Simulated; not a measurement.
Polarisabilities and homonuclear dispersion coefficients (atomic units). Method: non-relativistic Kohn-Sham, PBE, spin-polarised, spherical densities, point nucleus; open shells are filled with parallel spins first (spin-orbit coupling, left out, can overturn this in heavy ions); computed with a radial shooting solver on a logarithmic mesh with Libxc functionals. Response by self-consistent Sternheimer equations with the Hartree and adiabatic LDA kernel. For heavy and open-shell atoms this level of theory can miss by tens of per cent. "Uncoupled" leaves out the induced potential. Quadrupole and octupole values are given only where no p, d or f shell is open. The Sternheimer factor gamma scales a distant field gradient at the nucleus by 1 - gamma.

| species | configuration | alpha1 (bohr^3) | alpha1, uncoupled | alpha2 (bohr^5) | alpha3 (bohr^7) | C6 | C8 | Sternheimer gamma |
|---|---|---|---|---|---|---|---|---|
| No+ | [Rn] 5f14 7s1 | 105.5 | 140.0 | 5727 | 24850 | 1005 | 103200 | 248 |
| Tm3+ | [Xe] 4f12 | 4.772 | 9.012 | - | - | 25.01 | - | - |
| Lu+ | [Xe] 4f14 6s2 | 75.92 | 143.4 | 4481 | 13870 | 808.5 | 37520 | 327 |
| Sm+ | [Xe] 4f6 6s1 | 103.6 | 141.3 | - | - | 976.7 | - | - |

Cost: 4 timed runs behind this needed 1.4 to 4.7 s of wall time each, on one thread (processor not recorded).
